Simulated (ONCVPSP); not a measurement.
# Cutoff test, erbium, ONCV

erbium (Er), optimised norm-conserving Vanderbilt (ONCV), made with ONCVPSP 4.0.1 (PBE, scalar-relativistic). Core [Kr] 4d10, reference 4f12 5s2 5p6 6s1 (charge +1). Waves: 5s+6s: rc 2.45 bohr, ncon 4, nbas 8, qcut 6.2 1/bohr, 2 projectors; 5p: rc 2.40 bohr, ncon 4, nbas 7, qcut 5.4 1/bohr, 2 projectors, debl 2.2 Ha; d scattering state at 0.28 Ha: rc 2.60 bohr, ncon 4, nbas 7, qcut 3.5 1/bohr, 1 projector; 4f: rc 1.30 bohr, ncon 4, nbas 9, qcut 13.7 1/bohr, 2 projectors, debl 1.3 Ha. Local part: polynomial inside 1.30 bohr (lpopt 5, dvloc0 6 Ha). Core correction: Teter function, fcfact 4.25, rcfact 1.65.

In the d channel the program set the typed energies aside and used 0.050 Ha.

For each optimised wave give the share of its norm inside rc, the residual kinetic energy above qcut (Ha) and the cutoffs (Ha) for errors of 10, 1, 0.1 and 0.01 mHa per electron.

| wave | norm inside rc | residual KE | 10 mHa | 1 mHa | 0.1 mHa | 0.01 mHa |
| --- | --- | --- | --- | --- | --- | --- |
| 5s | 0.988 | 9.9e-09 | 3.6 | 9.2 | 12.1 | 14.3 |
| 6s | 0.149 | 5.1e-08 | 2.9 | 9.2 | 12.7 | 15.2 |
| 5p | 0.938 | 5.8e-08 | 6.5 | 8.6 | 10.4 | 11.9 |
| p projector 2 | 0.173 | 1.0e-05 | 5.9 | 8.0 | 9.6 | 14.7 |
| d projector 1 | 0.171 | 3.1e-03 | 5.0 | 10.1 | 23.3 | 27.3 |
| 4f | 0.863 | 2.0e-05 | 70.1 | 79.4 | 86.6 | 237.5 |
| f projector 2 | 0.065 | 4.5e-06 | 63.6 | 75.5 | 84.3 | 92.0 |

The occupied waves need 79 Ha and 87 Ha for 1 and 0.1 mHa. Tests left out (the all-electron energies of this program are off by 10 to 40 meV for near-neutral 4f atoms).

Cost: the ONCVPSP run behind this took 8.1 s (wall time) on one thread (processor not recorded).
